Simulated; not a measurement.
Consider the redistribution: `B[SiH2]SC#N` + `B/C=N/C` → `C[SiH2]SC#N` + `BC=NB`.

Isolated molecules relaxed with PBE0-D4/def2-TZVP; ΔE leaves out vibrations. CBS: MP2 limit from def2 TZ/QZ plus the TZ coupled-cluster correction, frozen cores. DFT in def2-TZVPP. B3LYP here is the variant with VWN-RPA as its local correlation; programs differ in this. Each species was taken in one conformer, which may not be the lowest. Close contacts that the SMILES don't draw, and that count in the energies: S···B 2.08 Å in `B[SiH2]SC#N`.

`B[SiH2]SC#N`:

```xyz
9

B     0.589   -0.443   -1.109
Si   -0.294    1.180   -0.478
S    -0.928   -0.902    0.246
C    -0.122   -0.900    1.727
N     0.404   -0.934    2.754
H     0.170   -0.891   -2.136
H     1.636   -0.780   -0.651
H    -1.513    1.746   -1.106
H     0.058    1.925    0.752
```

`B/C=N/C`:

```xyz
10

B     1.675    1.027    0.685
C     0.550    0.002    0.371
N    -0.398    0.335   -0.417
C    -1.427   -0.626   -0.692
H     2.571    0.736    1.423
H     1.630    2.106    0.179
H     0.550   -1.009    0.813
H    -1.472   -0.790   -1.773
H    -2.392   -0.195   -0.410
H    -1.288   -1.588   -0.179
```

`C[SiH2]SC#N`:

```xyz
10

C    -0.150    0.109    1.324
Si    0.563    0.823   -0.232
S     1.040   -0.762   -1.655
C    -0.508   -1.416   -1.697
N    -1.569   -1.875   -1.724
H    -0.395    0.913    2.023
H    -1.065   -0.444    1.101
H     0.559   -0.567    1.804
H     1.892    1.455   -0.042
H    -0.367    1.763   -0.901
```

`BC=NB`:

Cartesian coordinates in Å:
```
B 1.702 -0.518 -0.081
C 0.302 -0.546 0.608
N -0.667 0.114 0.153
B -1.681 0.829 -0.358
H 2.611 -1.142 0.379
H 1.840 0.137 -1.068
H 0.125 -1.142 1.513
H -1.836 1.954 0.022
H -2.396 0.313 -1.168
```

| level | ΔE (eV) |
| --- | --- |
| B3LYP-D4 | -2.20 |
| HF/def2-QZVPP | -2.43 |
| MP2/CBS(def2) | -2.06 |
| CCSD/CBS(def2) | -2.12 |

Question: What does CCSD(T)/CBS give? (Best estimate.)

Answer: Computed: -2.06 eV. The listed levels differ from it by -0.14, -0.37, 0.00, -0.06 eV.

Largest T1 diagnostic among the species: 0.017.

In def2-TZVPP, CCSD(T) changes the Hartree–Fock value by +0.39 eV (the triples alone add +0.07 eV) and MP2 changes it by +0.38 eV.

CCSD(T)/CBS has its own doubt, a few kJ/mol and more with outer-core shells, so smaller differences from it don't rank the levels.

Wall times of runs on species here (9 to 10 atoms): PBE0-D4/def2-TZVPP single point (4 runs), 2 to 5 s each on 2 to 4 threads; B3LYP-D4/def2-TZVPP single point (4 runs), 2.9 to 8 s each on 2 to 4 threads; MP2/def2-QZVPP single point (4 runs), 17 to 35 s each on 2 to 4 threads; PBE0-D4/def2-TZVP relaxation (4 runs), 20 to 55 s each on 2 to 4 threads; CCSD(T)/def2-TZVPP single point (4 runs), 45 s to 2.5 min each on 2 to 4 threads; PBE0-D4/def2-TZVP vibrational analysis (3 runs), 92 s to 3.3 min each on 2 threads. They ran on Arm Neoverse V1 or Arm Neoverse V2. The hosts were shared, so the times are rough. The program was a development build.
